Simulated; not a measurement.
```yaml
crystal:
  periodic: [false, false, false]
  atoms:
    - {symbol: C, position_ang: [-0.917507, 0.149462, 1.464388]}
    - {symbol: B, position_ang: [-0.173618, -0.138510, 0.128193]}
    - {symbol: Ge, position_ang: [1.410924, 1.102020, -0.376899]}
    - {symbol: Al, position_ang: [-0.709367, -1.639560, -1.278651]}
    - {symbol: F, position_ang: [0.111419, -3.078651, -1.207842]}
    - {symbol: H, position_ang: [-0.343172, 0.681372, 2.227514]}
    - {symbol: H, position_ang: [-1.696059, 0.864494, 1.134129]}
    - {symbol: H, position_ang: [-1.456732, -0.684342, 1.918588]}
    - {symbol: H, position_ang: [1.453717, 2.418836, 0.427052]}
    - {symbol: H, position_ang: [1.456725, 1.459059, -1.877190]}
    - {symbol: H, position_ang: [2.715369, 0.331622, -0.075413]}
    - {symbol: H, position_ang: [-1.774898, -1.521000, -2.450069]}
basis:
  gaussian: {orbitals: def2-mTZVPP}
magnetization: {spin_polarized: true, initial_magnetization: 6}
hamiltonian: {xc: {name: PBE}, dispersion: d4, pseudopotentials: {relativity: none}}
output: {forces: true}
```

```sh
$ dft run in.yaml --threads 4 --pin off --events-out ev --progress --plain --max-ram 10444MiB
```

Shortened log:

```
Functional definition: PBE
1490 factors; their error is unknown
mean field evaluation 1: about -67603.9468 eV, gradient 6.4e1 eV
mean field evaluation 2: about -67008.1707 eV, gradient 2.6e2 eV
mean field evaluation 4: about -67533.5394 eV, gradient 1.2e2 eV
mean field evaluation 8: about -67629.8954 eV, gradient 6.2e-1 eV
mean field evaluation 16: about -67626.9321 eV, gradient 1.3e1 eV
mean field evaluation 64: about -67628.4318 eV, gradient 2.9e0 eV
mean field -67629.87750517 eV, -2485.3521571377 hartree, gradient 5.8e-5 eV, S^2 12.004524; 8 other end points of the search recorded, 0 dependent functions left out
reference -67629.87756570 eV, -2485.3521593621 hartree; 39, 33 occupied and 116, 122 virtual orbitals, 1490 factors
Total energy: -67630.12052442 eV, -2485.3610879302 hartree
Atom 0 at    -0.917507     0.149462     1.464388 Å, force    -1.289082     1.859872     0.875327 eV/Å
Atom 1 at    -0.173618    -0.138510     0.128193 Å, force     0.365938    -0.150540     0.373180 eV/Å
Atom 2 at     1.410924     1.102020    -0.376899 Å, force     1.420209     0.801937     0.106994 eV/Å
Atom 3 at    -0.709367    -1.639560    -1.278651 Å, force     1.682990     0.663668     1.745757 eV/Å
Atom 4 at     0.111419    -3.078651    -1.207842 Å, force     0.743818    -1.968938    -0.088722 eV/Å
Atom 5 at    -0.343172     0.681372     2.227514 Å, force     0.382030    -0.082062     0.240410 eV/Å
Atom 6 at    -1.696059     0.864494     1.134129 Å, force    -0.083196     0.055821     0.166554 eV/Å
Atom 7 at    -1.456732    -0.684342     1.918588 Å, force     0.287741    -0.847971    -0.201629 eV/Å
Atom 8 at     1.453717     2.418836     0.427052 Å, force    -0.066772     0.274958     0.171291 eV/Å
Atom 9 at     1.456725     1.459059    -1.877190 Å, force    -0.592423    -0.126212    -0.330937 eV/Å
Atom 10 at     2.715369     0.331622    -0.075413 Å, force     0.074598    -0.286296     0.216075 eV/Å
Atom 11 at    -1.774898    -1.521000    -2.450069 Å, force    -2.925849    -0.194238    -3.274300 eV/Å
Dipole moment:    -0.168622     0.971270     0.304171 e Å
```

(1) What is wrong with this run?

Answers

(1) The spin is set far too high for this molecule. Self-consistency was reached. The result belongs to that input, not to the molecule as meant.
